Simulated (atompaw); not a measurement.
**Cutoff test, arsenic (As), PAW (atompaw)**

arsenic (As), PAW, made with atompaw 4.2.0.5 (PBE, non-relativistic). Core [Ar] 3d10, reference 4s2 4p3. Waves: 4s (bound): rc 1.80 bohr; 4s channel at 2.85 Ry: rc 1.80 bohr; 4p (bound): rc 1.80 bohr; 4p channel at 0.15 Ry: rc 1.80 bohr. Local part: bessel scheme, radius 1.75 bohr. Core correction: smooth core density matched at 1.60 bohr. Augmentation charge: sinc compensation charge, radius 1.40 bohr; PAW radius 1.80 bohr; waves and projectors: custom polynom gramschmidtortho.

The pseudo-atom Hamiltonian at the reference potential is diagonalised in spherical Bessel functions j_l(qr) that vanish at 20 bohr, with q² up to the cutoff. All-electron valence levels (Ry): 4s -1.0329, 4p -0.3845.

Problem. How do the lowest levels (Ry) of each channel move with the cutoff, and are there ghosts?

Solution.

```csv
cutoff (Ry),s #1,p #1,p #2,d #1,f #1,Σ f·Δε (mRy)
8,-1.0133,-0.3814,0.0260,0.0596,0.1126,48.4
12,-1.0279,-0.3819,0.0260,0.0595,0.1126,17.9
15,-1.0312,-0.3831,0.0259,0.0595,0.1126,7.7
21,-1.0327,-0.3842,0.0258,0.0595,0.1126,1.3
25,-1.0327,-0.3844,0.0258,0.0595,0.1126,0.6
35,-1.0329,-0.3845,0.0258,0.0595,0.1126,0.2
400,-1.0329,-0.3845,0.0258,0.0595,0.1126,0.0
```

Result: no extra level below or beside the all-electron valence levels (s, p, d, f tested); 10 mRy is reached at 15 Ry and 1 mRy at 25 Ry.

The atompaw run behind this took 0.45 s of wall time on one thread (processor not recorded).
